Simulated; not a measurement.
Reaction (redistribution): `C[SiH](Cl)[NH][AlH2]` + `B[S][AlH2]` → `BS[SiH](C)Cl` + `[AlH2][NH][AlH2]`

Program: an electronic-structure code. Geometries: PBE0-D4/def2-TZVP. ΔE: electronic, gas phase. CCSD(T)/CBS adds triple-zeta CCSD(T) − MP2 to the extrapolated MP2 energy (def2 sets, frozen cores). Functionals use def2-TZVPP. B3LYP here is the variant with VWN-RPA as its local correlation; programs differ in this. Each species was taken in one conformer, which may not be the lowest.

`C[SiH](Cl)[NH][AlH2]`:

Z-matrix (Å, degrees):
```
C
Si 1 1.856
H 1 1.093 2 110.7
H 1 1.092 2 110.7 3 119.6
H 1 1.093 2 110.4 3 -120.1
Cl 2 2.076 1 106.5 3 -62.7
N 2 1.713 1 113.0 3 59.5
H 2 1.481 1 112.7 3 -178.9
Al 7 1.787 2 128.7 1 138.0
H 7 1.013 2 114.8 1 -47.1
H 9 1.582 7 117.3 2 177.4
H 9 1.579 7 117.9 2 -3.6
```

`B[S][AlH2]`:

Z-matrix (Å, degrees):
```
B
S 1 1.787
H 1 1.193 2 117.2
H 1 1.194 2 121.5 3 180.0
Al 2 2.205 1 99.5 3 180.0
H 5 1.580 2 116.4 1 180.0
H 5 1.578 2 119.3 1 0.0
```

`BS[SiH](C)Cl`:

```xyz
11

B    -2.197   -0.381    0.195
S    -1.478    1.084   -0.500
Si    0.500    0.832    0.312
C     1.406   -0.552   -0.522
Cl    1.501    2.596   -0.023
H    -3.336   -0.609   -0.069
H    -1.565   -1.110    0.902
H     0.397    0.645    1.776
H     0.884   -1.498   -0.359
H     1.473   -0.370   -1.596
H     2.417   -0.636   -0.117
```

`[AlH2][NH][AlH2]`:

Z-matrix (Å, degrees):
```
Al
N 1 1.786
H 1 1.585 2 118.9
H 1 1.582 2 117.7 3 180.0
Al 2 1.786 1 129.5 3 179.9
H 2 1.014 1 115.2 3 -0.1
H 5 1.585 2 118.9 1 179.9
H 5 1.582 2 117.7 1 -0.1
```

```
        level  ΔE (eV)
     B3LYP-D4     0.19
         PBE0     0.21
HF/def2-QZVPP     0.34
 HF/CBS(def2)     0.34
```

Task: What does CCSD(T)/CBS give? (Estimate.)

Result: the program gave: +0.21 eV. The listed levels differ from it by -0.02, 0.00, 0.13, 0.13 eV.

Largest T1 diagnostic among the species: 0.014.

In def2-TZVPP, CCSD(T) changes the Hartree–Fock value by −0.13 eV (the triples alone add −0.02 eV) and MP2 changes it by −0.15 eV. From PBE to PBE0 (25 % exact exchange), in def2-TZVPP and without D4, ΔE moves by +0.05 eV.

CCSD(T)/CBS has its own doubt, a few kJ/mol and more with outer-core shells, so smaller differences from it don't rank the levels.

Wall times of runs on species here (7 to 12 atoms): PBE0-D4/def2-TZVPP single point (4 runs), 2.1 to 5.5 s each; B3LYP-D4/def2-TZVPP single point (4 runs), 2.7 to 8 s each; MP2/def2-QZVPP single point (4 runs), 9.5 to 33 s each; PBE0-D4/def2-TZVP relaxation (4 runs), 11 to 54 s each; PBE0-D4/def2-TZVP vibrational analysis (3 runs), 59 s to 1.8 min each; CCSD(T)/def2-TZVPP single point (4 runs), 14 s to 4.4 min each. They ran on 2 to 4 threads of various Arm Neoverse and Intel Xeon processors (where recorded). Some hosts were shared with other jobs. The program was a development build.
